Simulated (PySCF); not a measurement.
How the method moves the HOMO and LUMO of `BCBB(C)C`

C3H11B3.
SMILES with atom numbers: `[BH2:1][CH2:2][BH:3][B:4]([CH3:5])[CH3:6]` (hydrogens: H7, H8 on B1; H9, H10 on C2; H11 on B3; H12, H13, H14 on C5; H15, H16, H17 on C6)

Geometry (PBE0-D3(BJ)/def2-SVP, Å), atoms numbered from 1 in this order:
```xyz
17
C3H11B3 angstrom
B      2.577   -0.572   -1.305
C      1.292    0.277   -1.413
B      0.774    0.453    0.067
B     -0.806    0.131    0.528
C     -1.910    1.254    0.553
C     -1.214   -1.335    0.944
H      2.590   -1.742   -1.620
H      3.585   -0.087   -0.840
H      0.527   -0.053   -2.128
H      1.597    1.330   -1.599
H      1.583    0.842    0.891
H     -2.937    0.870    0.438
H     -1.852    1.674    1.578
H     -1.754    2.100   -0.133
H     -1.614   -1.784    0.012
H     -0.401   -1.994    1.283
H     -2.041   -1.363    1.672
```

Basis pcSseg-1 throughout (PySCF), one geometry. The structure is a single PBE0-D3(BJ)/def2-SVP conformer in the gas phase; no vibrational or solvent corrections.

**Question.** How do the orbital energies, the gap and the dipole change with the method?

**Answer.** 
```csv
method,kind,HOMO (eV),LUMO (eV),gap (eV),μ (D),SCF cycles
BLYP,GGA,-6.07,-2.40,3.66,1.34,13
OPBE,GGA,-6.09,-2.37,3.71,1.40,13
B97-D,GGA,-6.15,-2.36,3.79,1.32,13
PBE,GGA,-6.15,-2.57,3.58,1.39,14
KT2,GGA,-6.21,-2.62,3.60,1.34,13
LDA,LDA,-6.23,-2.85,3.38,1.47,13
KT3,GGA,-6.25,-2.48,3.77,1.30,12
BP86,GGA,-6.26,-2.63,3.63,1.38,14
B97-2,global hybrid,-7.16,-1.58,5.58,1.20,12
B3LYP,global hybrid,-7.23,-1.81,5.42,1.20,12
PBE0,global hybrid,-7.40,-1.61,5.79,1.22,12
mPW1PW91,global hybrid,-7.44,-1.59,5.85,1.20,12
BHandHLYP,global hybrid,-8.62,-0.56,8.07,1.05,11
CAM-B3LYP,range-separated hybrid,-8.80,-0.50,8.31,1.13,12
wB97X-D,range-separated hybrid,-9.29,0.28,9.56,1.11,13
LC-wPBE,range-separated hybrid,-10.13,0.69,10.82,1.10,13
HF,Hartree–Fock,-10.46,1.97,12.42,0.90,10
```

The HOMO spans 4.39 eV, from BLYP down to HF, and the gap runs from 3.38 eV (LDA) to 12.42 eV (HF). Over the methods BLYP (0 %), OPBE (0 %), B97-D (0 %), PBE (0 %), KT2 (0 %), LDA (0 %), KT3 (0 %), BP86 (0 %), B97-2 (21 %), B3LYP (20 %), PBE0 (25 %), mPW1PW91 (25 %), BHandHLYP (50 %), HF (100 %), a straight line through the gap against the share of exact exchange rises by 0.88 eV for each 10 % (correlation coefficient 0.999). The dipole ranges from 0.90 D (HF) to 1.47 D (LDA). This basis has no diffuse functions.

The vertical ΔSCF ionisation energy at CAM-B3LYP/def2-SVPD is 9.52 eV; −ε(HOMO) comes closest to it with wB97X-D (9.29 eV).

Time and hardware: 18 timed runs behind this (inputs of 17 atoms) took 5.2 to 96 s of wall time each (median 19 s), on one thread of Arm Neoverse V2 (where recorded). For example: HF/pcSseg-1 NMR shielding, 5.2 s; PBE0/pcSseg-1 NMR shielding, 14 s; B97-D/pcSseg-1 NMR shielding, 19 s; KT2/pcSseg-1 NMR shielding, 20 s; CAM-B3LYP/pcSseg-1 NMR shielding, 29 s; TDDFT CAM-B3LYP/def2-SVPD, 96 s. The times give a sense of scale, and aren't a controlled comparison. Some hosts were shared with other jobs, which can slow a run.
